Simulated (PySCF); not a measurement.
**A basis-limit estimate, worked out**

An elementary step of CH₃BClF, singlet (CH₃BClF ([CH3][B]([F])[Cl]) → CH₂BF ([CH2][B][F]) + HCl; bonds formed: Cl2–H4; bonds broken: B1–Cl2, C3–H4). “Start” is the structure reached by relaxing down from the saddle towards the reactants; PBE0-D4/def2-TZVP structures. The saddle:

B1  (-0.621, -0.490, 0.097)
Cl2  (0.644, -0.698, -1.899)
C3  (-0.021, 0.677, 0.610)
H4  (1.001, -0.248, -0.641)
F5  (-1.249, -1.612, 0.159)
H6  (-0.093, 0.878, 1.675)
H7  (0.338, 1.493, -0.002)
(Å)

Program: PySCF 2.14 with density fitting (its default auxiliary sets; JK sets also for MP2 and CCSD(T)). Basis: def2-TZVPP and def2-QZVPP. Cores are frozen in the correlated methods.

Energies in eV:

| quantity | saddle | start |
| --- | --- | --- |
| Hartree–Fock, triple zeta (X = 3) | -16960.50685 | -16964.62795 |
| Hartree–Fock, quadruple zeta (X = 4) | -16961.06127 | -16965.17342 |
| MP2 correlation, X = 3 | -19.76462 | -19.29434 |
| MP2 correlation, X = 4 | -21.46923 | -20.98810 |
| CCSD(T) correlation, X = 3 | -21.46021 | -20.98852 |

(1) Work out the barrier at the basis limit: extrapolate Hartree–Fock as E(X) = E∞ + A exp(−7.88 √X) and the MP2 correlation as E(X) = E∞ + B X^−2.97 (the exponents that Neese and Valeev fitted for def2-TZVPP and QZVPP), then add CCSD(T) − MP2 in triple zeta.

No T1 diagnostic of these runs exceeds 0.013.

Answers

(1) Each step is linear, so take the differences first (saddle − start): Hartree–Fock 4.12110 (X = 3) and 4.11215 (X = 4); MP2 correlation -0.47028 and -0.48113; CCSD(T) correlation -0.47169.
Two points give E∞ = E(4) + w [E(4) − E(3)], with w = 1/(exp(7.88 (2 − √3)) − 1) = 0.1377 for Hartree–Fock and w = 1/((4/3)^2.97 − 1) = 0.7407 for the correlation.
Hartree–Fock: 4.11215 + 0.1377 × (-0.00895) = 4.1109 eV.
MP2 correlation: -0.48113 + 0.7407 × (-0.01085) = -0.4892 eV.
CCSD(T) − MP2: -0.47169 − (-0.47028) = -0.0014 eV.
Sum: 4.1109 + (-0.4892) + (-0.0014) = 3.6203 eV, or 83.49 kcal/mol. Plain CCSD(T) in triple zeta gives 3.6494 eV, so the larger basis shifts the result by -0.0291 eV.

Labels in which every atom is bracketed show which atoms are joined, not bond orders.

For scale, one of the runs: CCSD(T)/def2-TZVPP, 177 basis functions, launched by `OMP_NUM_THREADS=4 python run.py`. The run took 4.2 min on 4 CPU threads of an Arm Neoverse V1 (shared host), with 1.8 GiB of host memory at its peak.
